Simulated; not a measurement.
Reactions of BClH4OSSi (`BO[SiH](S)Cl`).

Program: an electronic-structure code. Geometries: PBE0-D4/def2-TZVP. ΔE: electronic, gas phase. CCSD(T)/CBS is the MP2 limit (def2-TZVPP, def2-QZVPP) plus CCSD(T) − MP2 in def2-TZVPP, frozen cores. This one scheme is used for every species. Functionals use def2-TZVPP. For Se outer-core shells are correlated without core-valence functions, which leaves a few kJ/mol of doubt a bond. Scalar relativity is left out up to krypton. Each species was taken in one conformer, which may not be the lowest. Close contacts that the SMILES don't draw, and that count in the energies: Se···B 2.25 Å in `B[SiH](F)[SeH]`.

```tsv
reaction	CCSD(T)/CBS(def2) (kJ/mol)
`BO[SiH](S)Cl` + `[SiH3]N[SiH2]Cl` → `BN([SiH3])[SiH2]Cl` + `O[SiH](S)Cl`	9
`BO[SiH](S)Cl` + `C[SiH](F)[SeH]` → `B[SiH](F)[SeH]` + `CO[SiH](S)Cl`	?
`BO[SiH](S)Cl` + `CCCO` → `BOCCC` + `O[SiH](S)Cl`	?
`BO[SiH](S)Cl` + `C[NH][AlH2]` → `B[NH][AlH2]` + `CO[SiH](S)Cl`	17
`BO[SiH](S)Cl` + `COB(F)S` → `CO[SiH](S)Cl` + `BOB(F)S`	?
`BO[SiH](S)Cl` + `O[SiH2][SiH]([SiH3])Cl` → `BO[SiH]([SiH3])Cl` + `O[SiH2][SiH](S)Cl`	8
`BO[SiH](S)Cl` + `CB(N)[SiH3]` → `BB(N)[SiH3]` + `CO[SiH](S)Cl`	250
`BO[SiH](S)Cl` + `C[SeH]` → `B[Se]C` + `O[SiH](S)Cl`	28
`BO[SiH](S)Cl` + CH₃OH → `CO[SiH](S)Cl` + `BO`	-12
```

(1) Fill in the missing values. (An estimate is asked.)

Largest T1 diagnostic: 0.014, for `BB(N)[SiH3]`.

Results:

(1) The calculation gave: `BO[SiH](S)Cl` + `C[SiH](F)[SeH]` → `B[SiH](F)[SeH]` + `CO[SiH](S)Cl`: +250.4 kJ/mol; `BO[SiH](S)Cl` + `CCCO` → `BOCCC` + `O[SiH](S)Cl`: -21.4 kJ/mol; `BO[SiH](S)Cl` + `COB(F)S` → `CO[SiH](S)Cl` + `BOB(F)S`: +20.0 kJ/mol.

Wall-clock times of runs on species here (5 to 14 atoms): PBE0-D4/def2-TZVPP single point (22 runs), 0.65 to 6.5 s each on 2 to 4 threads; PBE0-D4/def2-TZVP vibrational analysis (15 runs), 13 s to 3.9 min each on 2 to 4 threads, plus one NVIDIA H100 GPU for one of the runs. They ran on various AMD EPYC, Arm Neoverse and Intel Xeon processors (where recorded). Some hosts and some GPUs were shared, and the program was a development build.
